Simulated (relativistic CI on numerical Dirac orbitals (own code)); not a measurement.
Computed by Dirac-Coulomb-Breit CI, separate exchange-only KLI orbitals for each configuration, model QED (radiative potential, 1s self-energy scaled to tabulated hydrogen-like ionisation energies up to Z = 110 and extrapolated), unscaled Slater integrals (own radial code, finite nucleus).

CI space (outside the closed core [Kr]): 4d¹⁰4f¹⁴5s, 4d¹⁰4f¹⁴5p, 4d¹⁰4f¹⁴5d, 4d¹⁰4f¹³5s², 4d¹⁰4f¹⁴5f, 4d¹⁰4f¹⁴5g, 4d¹⁰4f¹³5s5p, 4d⁹4f¹⁴5s², 4d¹⁰4f¹⁴6s, 4d¹⁰4f¹³5s5d, 4d¹⁰4f¹⁴6p, 4d⁹4f¹⁴5s5p, 4d¹⁰4f¹³5s5f, 4d¹⁰4f¹⁴6d, 4d¹⁰4f¹³5s6s, 4d¹⁰4f¹³5s5g. Double excitations out of closed p, d and f shells are left out; levels of such configurations are missing from the list, as are those of other unlisted configurations, and high levels can miss mixing partners.

At this charge energies of transitions that change n are usually good to better than 1 %, and those within a shell (Δn = 0) to a few per cent.

Outline of the computed level scheme of Lv LVI. Lowest level of each configuration: 4d¹⁰4f¹⁴5s ²S1/2 at 0.00 eV; 4d¹⁰4f¹⁴5p ²P°1/2 at 122.23 eV; 4d¹⁰4f¹³5s² ²F°7/2 at 431.82 eV; 4d¹⁰4f¹³5s5p ⁴D7/2 at 540.51 eV; 4d¹⁰4f¹⁴5d ²D3/2 at 663.90 eV; 4d¹⁰4f¹⁴5f ²F°5/2 at 944.84 eV; 4d⁹4f¹⁴5s² ²D5/2 at 1001.94 eV; 4d¹⁰4f¹³5s5d ⁴P°5/2 at 1082.62 eV; 4d⁹4f¹⁴5s5p ⁴D°5/2 at 1112.21 eV.

Some strong electric-dipole decays among the lowest 44 levels: 4d⁹4f¹⁴5s5p ⁴D°5/2 → 4d¹⁰4f¹³5s5p ⁴D7/2 (1.1e+13 s⁻¹); 4d¹⁰4f¹⁴5d ²D3/2 → 4d¹⁰4f¹⁴5p ²P°1/2 (8.7e+12 s⁻¹); 4d¹⁰4f¹³5s5d ²H°11/2 → 4d¹⁰4f¹³5s5p ²G9/2 (8.6e+12 s⁻¹); 4d¹⁰4f¹³5s5p ²F7/2 → 4d¹⁰4f¹³5s² ²F°7/2 (8.5e+12 s⁻¹); 4d¹⁰4f¹³5s5p ²F5/2 → 4d¹⁰4f¹³5s² ²F°5/2 (8.3e+12 s⁻¹); 4d¹⁰4f¹³5s5p ²G9/2 → 4d¹⁰4f¹³5s² ²F°7/2 (8.3e+12 s⁻¹); 4d¹⁰4f¹³5s5p ²G7/2 → 4d¹⁰4f¹³5s² ²F°5/2 (8.2e+12 s⁻¹); 4d⁹4f¹⁴5s² ²D5/2 → 4d¹⁰4f¹³5s² ²F°7/2 (8.2e+12 s⁻¹).

LS names give the leading component of a level, which can be under half, so a name can repeat, a term be missing and a line seem to break the LS rules.

Run time: the run behind this took 0.78 s of wall time on one thread of Intel Xeon 6975P-C (Granite Rapids). The host was shared, so the time is rough.
